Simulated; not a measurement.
Results of a calculation; reference values are marked as such.
He+, 1 electrons, occupied as 1s1. Level of theory: non-relativistic Kohn-Sham, Wu-Cohen GGA, spin-polarised, spherical densities, point nucleus; open shells are filled with parallel spins first (a radial shooting solver on a logarithmic mesh with Libxc functionals).

Radial electron density D(r) = 4 pi r^2 rho(r):

r (bohr),D(r) (e/bohr)
0.03394,0.03239
0.03951,0.04292
0.046,0.05666
0.05355,0.07447
0.06234,0.09738
0.07258,0.1266
0.08449,0.1635
0.09836,0.2094
0.1145,0.2658
0.1333,0.3337
0.1552,0.4137
0.1807,0.5055
0.2103,0.6073
0.2448,0.7154
0.285,0.8236
0.3318,0.9236
0.3863,1.004
0.4497,1.054
0.5236,1.062
0.6095,1.021
0.7096,0.9286
0.826,0.7929
0.9616,0.6290
1.119,0.4580
1.303,0.3022
1.517,0.1784
1.766,0.09302
2.056,0.04194
2.394,0.01589
2.787,0.004906

D(r) has 1 maximum, at r = 0.499 bohr.

The calculation behind this took 0.04 s of wall time on one thread (processor not recorded).
